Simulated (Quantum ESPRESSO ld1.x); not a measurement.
Species: Rn57+. Configuration: [Ar] 3d10 4s1. All-electron calculation, scalar-relativistic Kohn-Sham, LDA (Slater exchange, Perdew-Wang correlation), spin-polarised, spherical densities, point nucleus; open shells are filled with parallel spins first. Program: ld1.x of Quantum ESPRESSO 7.5.

Radial electron density D(r) = 4 pi r^2 rho(r):

r (bohr)  D(r) (e/bohr)  spin D(r)
0.001892          36.17      0.176
0.002133          41.79      0.201
0.002405          48.02      0.228
0.00269           54.38      0.255
0.003033          61.73      0.284
0.003419          69.53      0.313
0.003855          77.66      0.340
0.004312          85.37      0.363
0.004862          93.52      0.381
0.005482          101.2      0.392
0.006181          108.2      0.393
0.006913          113.6      0.382
0.007794          118.0      0.355
0.008788          120.6      0.313
0.009909          121.2      0.257
0.01108           120.0      0.193
0.0125            117.1      0.121
0.01409           113.2     0.0551
0.01576           109.4     0.0111
0.01777           106.3   -0.00173
0.02003           105.4     0.0362
0.02259           107.9      0.135
0.02526           113.7      0.282
0.02849           123.3      0.482
0.03212           135.4      0.690
0.03621           147.5      0.852
0.0405            156.3      0.909
0.04567           160.7      0.829
0.05149           158.3      0.603
0.05759           150.2      0.316
0.06494           137.8     0.0548
0.07322           125.8   -0.00102
0.08255           118.8      0.264
0.09233           119.0      0.782
0.1041            125.5       1.43
0.1174            133.9       1.83
0.1323            137.5       1.70
0.148             131.7       1.09
0.1669            114.4      0.299
0.1882            88.82   0.000568
0.2122            61.44      0.675
0.2373            39.57       2.09
0.2676            22.93       3.76
0.3017            12.93       4.69
0.3374            7.631       4.48
0.3805            4.265       3.35
0.429             2.170       1.96
0.4837           0.9287      0.892
0.541            0.3416      0.336
0.61            0.08990     0.0894
0.6877          0.01738     0.0173
0.7754         0.002378    0.00238
0.8673        0.0002626   0.000262

D(r) has 3 maxima, at r = 0.00967, 0.0464, 0.131 bohr, and minima at 0.0196, 0.0873 bohr, inside which lie 1.89, 11.13 electrons.

The run behind this took 0.73 s of wall time on one thread (processor not recorded).
